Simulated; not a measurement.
C3H6BClO, 12 atoms. Charge 0, multiplicity 1. The bonds changed during the relaxation, so this is another structure than the one it started from. All runs use 4 threads of an Arm Neoverse V1 on a shared host. Correlated methods freeze the cores.

(1) Give the basis size and wall time and peak host memory of each of these runs. RHF-MP2/def2-QZVPP energy; RKS PBE0-D4/def2-TZVP relaxation (11 steps); RKS r2SCAN-D4/def2-TZVPP energy and forces; RKS ωB97M-V/def2-QZVPP energy; RKS LC-ωPBE/def2-TZVPP energy; RHF-CCSD(T)/def2-SVP energy; direct RPA on PBE orbitals/def2-TZVPP energy; RKS revPBE-D4/def2-TZVPP energy; RKS PBE-D4/def2-TZVPP energy and forces; RKS ωB97M-V/def2-SVP energy; RKS PBE0-D4/def2-QZVPP energy; RKS PBE0-D4/def2-TZVP frequencies. (Estimate.)

## Answers

(1) The calculation gave: Other jobs shared the machine, so times are rough.

```tsv
level	job	functions	wall time	peak host memory (GiB)
RKS revPBE-D4/def2-TZVPP	energy	281	3 s	0.4
RKS PBE-D4/def2-TZVPP	energy and forces	281	3.7 s	0.4
RKS LC-ωPBE/def2-TZVPP	energy	281	3.7 s	0.59
RKS ωB97M-V/def2-SVP	energy	118	5.5 s	0.51
RKS r2SCAN-D4/def2-TZVPP	energy and forces	281	7 s	0.44
direct RPA on PBE orbitals/def2-TZVPP	energy	281	8.5 s	0.81
RHF-CCSD(T)/def2-SVP	energy	118	11 s	0.67
RKS PBE0-D4/def2-QZVPP	energy	535	13 s	2.2
RKS ωB97M-V/def2-QZVPP	energy	535	28 s	2.7
RHF-MP2/def2-QZVPP	energy	535	37 s	4.3
RKS PBE0-D4/def2-TZVP	relaxation (11 steps)	228	58 s	0.67
RKS PBE0-D4/def2-TZVP	frequencies	228	4.1 min	0.67
```

LC-ωPBE has ω = 0.4 bohr⁻¹.
